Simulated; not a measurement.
All-electron atom: Sr2+ in [Kr]. All-electron calculation, scalar-relativistic Kohn-Sham, BLYP, spin-unpolarised, spherical densities, point nucleus. Program: a radial shooting solver on a logarithmic mesh with Libxc functionals.

X-ray form factor f0, the Fourier transform of the density (f0(0) = 36):

sin(theta)/lambda (1/angstrom)  f0 (electrons)
0.05                                    35.524
0.1                                     34.200
0.15                                    32.286
0.2                                     30.099
0.25                                    27.905
0.3                                     25.872
0.4                                     22.495
0.5                                     19.873
0.6                                     17.667
0.8                                     13.856
1                                       10.807
1.25                                     8.240
1.5                                      6.771
2                                        5.314

Run time: the run behind this took 0.07 s of wall time on one thread (processor not recorded).
